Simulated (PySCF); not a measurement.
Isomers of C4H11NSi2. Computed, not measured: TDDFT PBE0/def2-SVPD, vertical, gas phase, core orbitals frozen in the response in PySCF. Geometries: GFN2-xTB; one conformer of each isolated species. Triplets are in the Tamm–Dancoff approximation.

A. `C=CN1[SiH2]CC[SiH2]1`
B. `CN(C)[SiH2]C#C[SiH3]`
C. `C[C@H](C#N)C([SiH3])[SiH3]`

Lowest singlet levels (six at most, fewer where fewer were computed) with oscillator strengths:

1. 4.70 eV (f 0.003); 5.11 eV (f 0.010); 5.61 eV (f 0.000); 5.89 eV (f 0.026); 5.92 eV (f 0.001); 6.00 eV (f 0.001); T1 4.54 eV
2. 7.31 eV (f 0.027); 7.67 eV (f 0.016); 7.75 eV (f 0.020); 7.95 eV (f 0.035); 7.96 eV (f 0.014); 8.06 eV (f 0.003); T1 6.38 eV
3. 5.31 eV (f 0.001); 5.48 eV (f 0.009); 5.79 eV (f 0.003); 6.04 eV (f 0.306); 6.25 eV (f 0.033); 6.53 eV (f 0.010); T1 4.06 eV

Task: Match each spectrum to its molecule.

Result: 1 = B, 2 = C, 3 = A.
- A: S1 at 5.31 eV, HOMO→LUMO (74%), HOMO→LUMO+1 (21%); Löwdin shares by element: HOMO carbon 50% or more, nitrogen 29% (atoms not listed hold the other 21%); LUMO silicon 34%, carbon 16% or more (atoms not listed hold the other 49%); HOMO -6.15 and LUMO 0.25 eV.
- B: S1 at 4.70 eV, HOMO→LUMO (97%); Löwdin shares by element: HOMO nitrogen 55%, carbon 17% or more, silicon 8% or more (atoms not listed hold the other 20%); LUMO carbon 50% or more, silicon 28% (atoms not listed hold the other 22%); HOMO -6.41 and LUMO -0.60 eV.
- C: S1 at 7.31 eV, HOMO→LUMO (96%); Löwdin shares by element: HOMO carbon 39% or more, silicon 28% (atoms not listed hold the other 33%); LUMO silicon 25%, hydrogen 8% or more, carbon 8% or more (atoms not listed hold the other 59%); HOMO -8.59 and LUMO -0.11 eV.

Cost: 3 timed runs behind this (TDDFT PBE0/def2-SVPD; inputs of 18 atoms) needed 46 to 88 s of wall time each, on one thread of various AMD EPYC, Arm Neoverse and Intel Xeon processors. The hosts were shared, so the times are rough.
